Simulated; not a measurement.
Isolated molecules relaxed with PBE0-D4/def2-TZVP; ΔE leaves out vibrations. CBS: MP2 limit from def2 TZ/QZ plus the TZ coupled-cluster correction, frozen cores. This one scheme is used for every species. DFT in def2-TZVPP. B3LYP here is the variant with VWN-RPA as its local correlation; programs differ in this. HSE06 is defined as in plane-wave codes. One conformer a species, not always the lowest.

Consider the hydrogenolysis of the Si–C bond: `C[SiH2][SiH2]F` + H₂ → `F[SiH2][SiH3]` + CH₄.

| level | ΔE (kJ/mol) | difference from CCSD(T)/CBS |
| --- | --- | --- |
| LDA (SPW92) | -26.5 | 1.7 |
| PBE-D4 | -25.9 | 2.3 |
| revPBE-D4 | -22.1 | 6.1 |
| BLYP-D4 | -28.4 | -0.2 |
| r2SCAN-D4 | -27.3 | 0.9 |
| B97M-V | -34.1 | -5.9 |
| PBE0-D4 | -28.6 | -0.4 |
| B3LYP-D4 | -31.1 | -2.9 |
| r2SCANh-D4 | -28.1 | 0.1 |
| r2SCAN0-D4 | -29.3 | -1.1 |
| HSE06-D4 | -28.7 | -0.5 |
| BHLYP-D4 | -35.0 | -6.8 |
| CAM-B3LYP-D4 | -33.8 | -5.6 |
| ωB97X-V | -30.6 | -2.4 |
| ωB97M-V | -28.5 | -0.3 |
| B2PLYP | -34.8 | -6.6 |
| PBE-QIDH | -30.3 | -2.1 |
| PBE | -31.1 | -2.9 |
| revPBE | -33.5 | -5.3 |
| BLYP | -38.9 | -10.7 |
| r2SCAN | -28.8 | -0.6 |
| PBE0 | -33.2 | -5.0 |
| B3LYP | -39.4 | -11.2 |
| r2SCAN0 | -31.1 | -2.9 |
| HSE06 | -33.0 | -4.8 |
| BHLYP | -41.9 | -13.7 |
| CAM-B3LYP | -38.6 | -10.4 |
| LC-ωPBE | -32.4 | -4.2 |
| HF/def2-SVP | -56.4 | -28.2 |
| MP2/def2-SVP | -36.3 | -8.1 |
| CCSD/def2-SVP | -44.7 | -16.5 |
| CCSD(T)/def2-SVP | -42.0 | -13.8 |
| HF/def2-TZVPP | -51.0 | -22.8 |
| SCS-MP2/def2-TZVPP | -31.2 | -3.0 |
| CCSD/def2-TZVPP | -34.8 | -6.6 |
| HF/def2-QZVPP | -50.8 | -22.6 |
| MP2/def2-QZVPP | -23.9 | 4.3 |
| SCS-MP2/def2-QZVPP | -29.6 | -1.4 |
| HF/CBS(def2) | -50.8 | -22.6 |
| CCSD/CBS(def2) | -32.1 | -3.9 |
| CCSD(T)/CBS | -28.2 | 0 |

Largest T1 diagnostic among the species: 0.012.

At CCSD(T), def2-SVP lies −13.8 kJ/mol from the extrapolated value and def2-TZVPP −2.8 kJ/mol. The D4 term adds +8.2 kJ/mol with B3LYP and +4.6 kJ/mol with PBE0; it sums over pairs of atoms, weighted by their polarisabilities, and B3LYP, whose exchange is more repulsive, gets the larger term. Leaving LDA and LC-ωPBE aside and taking each functional with its dispersion term where it has one, the values spread over 12.8 kJ/mol, from BHLYP-D4 to revPBE-D4. LDA lies +4.6 kJ/mol from PBE without D4.

CCSD(T)/CBS has its own doubt, a few kJ/mol and more with outer-core shells, so smaller differences from it don't rank the levels.

Wall-clock times of runs on species here (2 to 11 atoms): CCSD(T)/def2-SVP single point (4 runs), 0.1 to 2.7 s each; PBE-D4/def2-TZVPP single point (4 runs), 0.1 to 2.1 s each; r2SCAN0-D4/def2-TZVPP single point (4 runs), 0.15 to 3.5 s each; wB97X-V/def2-TZVPP single point (4 runs), 0.15 to 5.5 s each; wB97M-V/def2-TZVPP single point (4 runs), 0.15 to 8 s each; PBE0-D4/def2-TZVP vibrational analysis (4 runs), 0.15 to 95 s each. They ran on 2 to 4 threads of AMD EPYC 7B13 (where recorded). Some hosts were shared with other jobs. The program was a development build.
